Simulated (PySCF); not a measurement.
Isomers of C7H13NSi side by side.

PySCF, PBE0/def2-SVPD, density fitting, gas phase; each molecule at its own PBE0-D3(BJ)/def2-SVP geometry, one conformer. Singlet excitations by full TDDFT with frozen cores, triplets by Tamm–Dancoff TDDFT and ionisation energies by ΔSCF, from the lowest of the holes tried. 

Torsions of the conformers computed, which needn't be the lowest (atom-mapped SMILES):
- `[CH3:1][C:2]#[C:3][Si:4]1([N:5]([CH3:6])[CH3:7])[CH2:8][CH2:9]1`: C3–Si4–N5–C6 -81°
- `[CH2:1]=[C:2]1[CH2:3][CH2:4]/[C:5]1=[CH:6]\[CH2:7][SiH2:8][NH2:9]`: C5–C6–C7–Si8 94°, C6–C7–Si8–N9 -53°, H–N9–Si8–C7 -167°, H–N9–Si8–C7 57°
- `[CH2:1]=[C:2]([SiH2:3]/[N:4]=[CH:5]/[CH3:6])[CH:7]1[CH2:8][CH2:9]1`: C1–C2–Si3–N4 2°, C2–Si3–N4–C5 -127°, C1–C2–C7–C8 152°
- `[CH2:1]=[C:2]([CH3:3])/[CH:4]=[N:5]\[SiH2:6][C:7](=[CH2:8])[CH3:9]`: C1–C2–C4–N5 -38°, C4–N5–Si6–C7 98°, N5–Si6–C7–C8 -1°
- `[CH2:1]=[C:2]([SiH2:3]/[N:4]=[CH:5]\[CH3:6])[CH:7]1[CH2:8][CH2:9]1`: C1–C2–Si3–N4 11°, C2–Si3–N4–C5 144°, C1–C2–C7–C8 155°
- `[CH3:1][CH2:2][c:3]1[cH:4][c:5]([CH3:6])[n:7]([SiH3:8])[cH:9]1`: C1–C2–C3–C4 -68°

The conformers of `C#C[C@@H]1C[Si@@H](N)C[C@@H]1C`, `C#C[C@@H]1C[Si@H](N)C[C@@H]1C` and `C#C[C@@H]1C[Si@@H](N)C[C@H]1C` aren't listed.

Reference: `C#C[C@@H]1C[Si@@H](N)C[C@@H]1C`, with HOMO energy -7.25 eV, LUMO energy 0.38 eV, lowest singlet excitation 6.33 eV, lowest triplet excitation 5.24 eV, mean polarisability 113.2 au and vertical ionisation energy 8.92 eV.

Changes against it:

```tsv
molecule	Δ electronic energy (kcal/mol)	Δ HOMO energy (eV)	Δ LUMO energy (eV)	Δ lowest singlet excitation (eV)	Δ lowest triplet excitation (eV)	Δ mean polarisability (au)	Δ vertical ionisation energy (eV)
C=C(C)/C=N\[SiH2]C(=C)C	+15.9	+0.46	-1.85	-2.81	-2.25	+7.5	-0.42
C=C([SiH2]/N=C\C)C1CC1	+17.9	+0.43	-1.02	-2.16	-1.65	+6.2	-0.52
C#C[C@@H]1C[Si@H](N)C[C@@H]1C	+0.2	+0.01	+0.04	0.00	-0.01	-0.1	-0.01
CCc1cc(C)n([SiH3])c1	-26.6	+1.42	-0.09	-1.26	-1.24	+5.2	-1.37
C#C[C@@H]1C[Si@@H](N)C[C@H]1C	-1.2	0.00	+0.05	+0.04	0.00	+1.0	0.00
```

Rows whose labels were lost:

```json
{"row": "P", "Δ electronic energy (kcal/mol)": "+16.1", "Δ HOMO energy (eV)": "+0.36", "Δ LUMO energy (eV)": "-0.98", "Δ lowest singlet excitation (eV)": "-1.96", "Δ lowest triplet excitation (eV)": "-1.48", "Δ mean polarisability (au)": "+6.8", "Δ vertical ionisation energy (eV)": "-0.44"}
{"row": "Q", "Δ electronic energy (kcal/mol)": "+30.1", "Δ HOMO energy (eV)": "+0.94", "Δ LUMO energy (eV)": "-0.26", "Δ lowest singlet excitation (eV)": "-1.08", "Δ lowest triplet excitation (eV)": "-0.87", "Δ mean polarisability (au)": "+8.9", "Δ vertical ionisation energy (eV)": "-0.99"}
{"row": "R", "Δ electronic energy (kcal/mol)": "+4.5", "Δ HOMO energy (eV)": "+1.13", "Δ LUMO energy (eV)": "-1.42", "Δ lowest singlet excitation (eV)": "-1.67", "Δ lowest triplet excitation (eV)": "-2.53", "Δ mean polarisability (au)": "+11.9", "Δ vertical ionisation energy (eV)": "-1.17"}
```

Question: Which row belongs to which of `CC#C[Si]1(N(C)C)CC1`, `C=C1CC/C1=C\C[SiH2]N` and `C=C([SiH2]/N=C/C)C1CC1`?

Answer: P = `C=C([SiH2]/N=C/C)C1CC1`, Q = `CC#C[Si]1(N(C)C)CC1` and R = `C=C1CC/C1=C\C[SiH2]N`. P and Q are told apart most clearly by the electronic energy (+16.1 against +30.1 kcal/mol); P and R are told apart most clearly by the electronic energy (+16.1 against +4.5 kcal/mol); Q and R are told apart most clearly by the electronic energy (+30.1 against +4.5 kcal/mol); P comes close to the labelled row of `C=C([SiH2]/N=C\C)C1CC1` in every column.

Question: Fit a straight line for the change of the lowest singlet excitation against that of the lowest triplet excitation over the labelled rows, and test it on P, Q and R.

Answer: Over the 5 labelled rows the slope is 1.26 eV/eV, the intercept +0.06 eV, r = 0.99 and the standard error 0.17 eV. P: predicted -1.81, computed -1.96 eV; Q: predicted -1.04, computed -1.08 eV; R: predicted -3.13, computed -1.67 eV. The mean miss is 0.55 eV, against 0.44 eV for guessing the labelled rows' mean: the line is of no use for them.

Run times: 9 timed runs behind this (TDDFT PBE0/def2-SVPD; inputs of 22 atoms) took 3.4 to 17 min of wall time each (median 9.5 min), on one thread of various Arm Neoverse and Intel Xeon processors. The hosts were shared with other jobs.
